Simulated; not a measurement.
Born–Oppenheimer molecular dynamics of C2H5ClSSn (10 atoms, charge 0, multiplicity 1). It starts at the highest image of a converged band. Of that band: Neighbouring images differ by up to 1.4 eV, so the band resolves the path poorly. A vibrational analysis at the climbing image gives one clearly imaginary mode, 775i cm⁻¹: a first-order saddle point.

These are results of RKS PBE-D4/def2-SVP, not measurements.

```yaml
ensemble: NVE (velocity Verlet)
time_step: 0.5 fs
steps_asked: 200
starting_velocities_drawn_for: 300 K
seed: 9914
```

First frame:

```xyz
10
Properties=species:S:1:pos:R:3
C 1.034 -0.508 -1.723
C -0.089 -0.611 -0.978
Cl -0.625 -2.190 -0.415
S -1.114 0.759 -0.548
Sn -0.302 0.982 2.083
H 1.364 0.478 -2.080
H 1.619 -1.400 -1.991
H -0.150 -0.722 2.405
H -1.828 1.490 2.766
H 0.175 1.670 0.485
```

Task: How far do the bonds stretch over the last three quarters of this one trajectory? (Pairs bonded in most of those frames.)

Result: 
| bond | mean (Å) | spread (Å) | shortest | longest |
| --- | --- | --- | --- | --- |
| C1–C2 | 1.345 | 0.005 | 1.33 | 1.35 |
| C1–H6 | 1.100 | 0.012 | 1.08 | 1.12 |
| C1–H7 | 1.100 | 0.009 | 1.08 | 1.12 |
| C2–Cl3 | 1.740 | 0.022 | 1.71 | 1.78 |
| C2–S4 | 1.802 | 0.050 | 1.72 | 1.87 |
| S4–Sn5 | 2.864 | 0.171 | 2.67 | 3.19 |
| S4–H10 | 1.398 | 0.066 | 1.28 | 1.50 |
| Sn5–H8 | 1.826 | 0.056 | 1.74 | 1.91 |
| Sn5–H9 | 1.817 | 0.013 | 1.80 | 1.84 |

Mean temperature of the second half: 575 K. The conserved energy stayed within 0.1 meV per atom of its start (net change -0.047 meV per atom), so the integration is sound. The system heated up, since it started high on the potential surface and ran downhill. A run of 0.1 ps of so small a system gives no equilibrium averages. The orbitals stay closed-shell, which can raise the energy where a bond breaks towards radicals; this wasn't checked here.

The run took 5.2 min on 2 threads of Intel(R) Xeon(R) Platinum 8488C (Sapphire Rapids), on a shared host, peak memory 0.18 GiB.
